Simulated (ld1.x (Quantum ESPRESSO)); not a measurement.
**Building the TM potential for lithium (LDA (PZ), scalar-relativistic).**

The input file (ld1.x (Quantum ESPRESSO) 7.5):

```
&input
   title='Li', zed=3., rel=1, dft='PZ', iswitch=3,
   config='[He] 2s1 2p0 3d-2',
   nld=3, rlderiv=4.55, eminld=-6.0, emaxld=5.0, deld=0.02
 /
 &inputp
   pseudotype=2, tm=.true., lloc=0,
   nlcc=.false.,
   file_pseudopw='Li.UPF', file_wfcaegen='ae.wfc', file_wfcncgen='nc.wfc', file_beta='beta', file_chi='chi'
 /
3
2P  2  1   0.00   0.00  4.20  4.20  0.0
3D  3  2  -2.00  -0.20  3.90  3.90  0.0
1S  1  0   2.00   0.00  0.65  0.65  0.0
 &test
   configts(1)='1s2 2s1 2p0'
 /
```

Command:

```bash
ld1.x < Li.in > Li.out
```

Output (shortened: banner, matrices, multipoles, cross overlaps and the repeated all-electron block are left out):

```
Program LD1 v.7.5
     --------------------------- All-electron run ----------------------------

     Li
     scalar relativistic calculation

     atomic number is  3.00
     dft =PZ   lsd =0 sic =0 latt =0  beta=0.20 tr2=1.0E-14
     Exchange-correlation= PZ
                           (   1   1   0   0   0   0   0)
     mesh =1017 r(mesh) =  99.62247 a.u. xmin = -7.00 dx = 0.01250
     1 Ry =  13.60569312 eV, c = 137.03599908

     n l     nl                  e(Ry)          e(Ha)          e(eV)
     1 0     1S 1( 2.00)        -3.7559        -1.8779       -51.1013
     2 0     2S 1( 1.00)        -0.2114        -0.1057        -2.8768
     2 1     2P 1( 0.00)        -0.0829        -0.0415        -1.1282

     final scf error:  4.7E-15 reached in  14 iterations

     Etot =     -14.669720 Ry,      -7.334860 Ha,    -199.591708 eV

     Ekin =      14.477654 Ry,       7.238827 Ha,     196.978513 eV
     Encl =     -33.827029 Ry,     -16.913514 Ha,    -460.240172 eV
     Eh   =       7.982512 Ry,       3.991256 Ha,     108.607605 eV
     Exc  =      -3.302857 Ry,      -1.651428 Ha,     -44.937653 eV

     normalization and overlap integrals

     s(1S/1S) =  1.000000  <r> =   0.5887  <r2> =    0.4765  r(max) =   0.3638
     s(2S/2S) =  1.000000  <r> =   3.9312  <r2> =   18.4427  r(max) =   3.1233
     s(2P/2P) =  1.000000  <r> =   5.0086  <r2> =   30.9523  r(max) =   3.9114

     ------------------------ End of All-electron run ------------------------

     --------------------- Generating NC pseudopotential ---------------------

      Generating local pot.: lloc=0, matching radius rcloc =   0.6500

      Wfc   2P  rcut= 4.164  Using Troullier-Martins method

      Wfc   3D  rcut= 3.863  Using Troullier-Martins method

     ------------------- End of pseudopotential generation -------------------

     Computing logarithmic derivative in   4.57294
     Computing logarithmic derivative in   4.57294
     Computing the partial wave expansion
       no projector for channel:   0
     R is outside the sphere for l=    1 j= 0.00
     R is outside the sphere for l=    2 j= 0.00

     ---------------------- Testing the pseudopotential ----------------------

     Li
     scalar relativistic calculation

     atomic number is  3.00   valence charge is  3.00
     dft =PZ   lsd =0 sic =0 latt =0  beta=0.20 tr2=1.0E-14
     mesh =1017 r(mesh) =  99.62247 xmin = -7.00 dx = 0.01250

     n l     nl             e AE (Ry)        e PS (Ry)    De AE-PS (Ry)
     1 0     1S   1( 2.00)       -3.75588       -3.75593        0.00005
     2 0     2S   1( 1.00)       -0.21144       -0.21081       -0.00063
     2 1     2P   1( 0.00)       -0.08292       -0.08292        0.00000

     eps = 8.4E-15  iter = 14

     Etot =     -14.669720 Ry,      -7.334860 Ha,    -199.591708 eV
     Etotps =   -14.607237 Ry,      -7.303619 Ha,    -198.741588 eV

     Ekin =      13.308655 Ry,       6.654327 Ha,     181.073471 eV
     Encl =     -32.562079 Ry,     -16.281040 Ha,    -443.029655 eV
     Ehrt =       7.906687 Ry,       3.953344 Ha,     107.575963 eV
     Ecxc =      -3.260500 Ry,      -1.630250 Ha,     -44.361368 eV

     ---------------------- End of pseudopotential test ----------------------
```

Generation and configuration tests took about 0.57 s on one core of a shared server CPU.
